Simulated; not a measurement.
Values are calculated unless marked as measured or tabulated.
These are the eigenvalues of the occupied orbitals of an atom or ion with whole-number occupations (hartree). Code: a radial shooting solver on a logarithmic mesh with Libxc functionals. Model: Dirac Kohn-Sham, PBE, spin-unpolarised, spherical densities, point nucleus.

orbital  eigenvalue
1s1/2     -6417.551
2s1/2     -1284.966
2p1/2     -1243.462
2p3/2     -917.6083
3s1/2     -343.9089
3p1/2     -325.4663
3p3/2     -247.2934
3d3/2     -220.8489
3d5/2     -206.9534
4s1/2     -99.46684
4p1/2     -90.87254
4p3/2     -68.92816
4d3/2     -56.21477
4d5/2     -52.55404
4f5/2     -35.83269
4f7/2     -34.77255
5s1/2     -28.28552
5p1/2     -24.59719
5p3/2     -18.49635
5d3/2     -13.30256
5d5/2     -12.42091
6s1/2      -8.46868
6p1/2      -7.18538
5f5/2      -6.38620
5f7/2      -6.21162
6p3/2      -5.87804

Which element is it, and in what charge state? The configuration may be excited. Open shells, if any, are shared by 2j + 1.

Answer. Z = 108, hassium, charge +9: Hs9+ in [Rn] 5f13. The list shows which subshells hold electrons but not how many an open one holds; the 1s level, -6417.6 hartree, gives Z - s = 113.3 by -(Z - s)^2/2, which with screening and relativity narrows Z to a few neighbours, and the depths of the outer levels then fix element, charge and occupations together.

Time and hardware: the run behind this took 0.22 s on one thread (processor not recorded).
